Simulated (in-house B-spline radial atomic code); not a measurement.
Inner levels of radium as electrons are removed. A shift is the extra binding of the orbital against the neutral atom ([Rn] 7s2). The density at the nucleus is averaged over the nuclear charge. Computed with a B-spline radial code for spherical atoms: Dirac-Hartree-Fock, average of the configuration, finite nuclei.

```tsv
ion	configuration	shift of 4d5/2 (eV)	shift of 5p3/2 (eV)	shift of 2p3/2 (eV)	radius of 4d5/2 (bohr)	radius of 5p3/2 (bohr)	radius of 2p3/2 (bohr)	Σ<r²> (bohr²)	change of density at nucleus (bohr⁻³)
Ra	[Rn] 7s2	0	0	0	0.38746	0.85018	0.058928	116.57	-
Ra+	[Rn] 7s1	5.4167	5.4065	5.4207	0.38746	0.85009	0.058928	81.457	-42.96
Ra2+	[Xe] 4f14 5d10 6s2 6p6	11.911	11.875	11.926	0.38746	0.84992	0.058928	58.069	-124.26
Ra3+	[Xe] 4f14 5d10 6s2 6p5	24.171	23.941	24.284	0.38744	0.85064	0.058928	51.453	-66.89
Ra4+	[Xe] 4f14 5d10 6s2 6p4	37.225	36.734	37.472	0.38741	0.85015	0.058928	45.658	-4.65
Ra5+	[Xe] 4f14 5d10 6s2 6p3	51.01	50.186	51.429	0.38737	0.8495	0.058927	40.489	61.77
Ra6+	[Xe] 4f14 5d10 6s2 6p2	65.478	64.246	66.11	0.38733	0.84869	0.058927	35.819	131.95
Ra7+	[Xe] 4f14 5d10 6s2 6p1	80.591	78.872	81.479	0.38728	0.84773	0.058927	31.557	205.37
Ra8+	[Xe] 4f14 5d10 6s2	96.318	94.034	97.51	0.38722	0.84661	0.058927	27.636	282.02
Ra9+	[Xe] 4f14 5d10 6s1	114.26	111.24	115.78	0.38714	0.84377	0.058927	24.7	-566.64
Ra10+	[Xe] 4f14 5d10	132.76	128.92	134.65	0.38705	0.84081	0.058926	21.945	-1497.86
Ra11+	[Xe] 4f14 5d9	158.92	151.8	162.11	0.38728	0.83435	0.058926	20.533	-1363.97
Ra12+	[Xe] 4f14 5d8	185.82	175.17	190.46	0.38709	0.82793	0.058925	19.202	-1220.18
Ra13+	[Xe] 4f14 5d7	213.42	199.02	219.69	0.38688	0.82157	0.058924	17.943	-1067
Ra14+	[Xe] 4f14 5d6	241.71	223.33	249.77	0.38664	0.81527	0.058923	16.749	-904.41
```

Cost: 15 timed runs behind this took 1.2 to 3.2 s of wall time each (median 1.7 s), on one thread (processor not recorded).
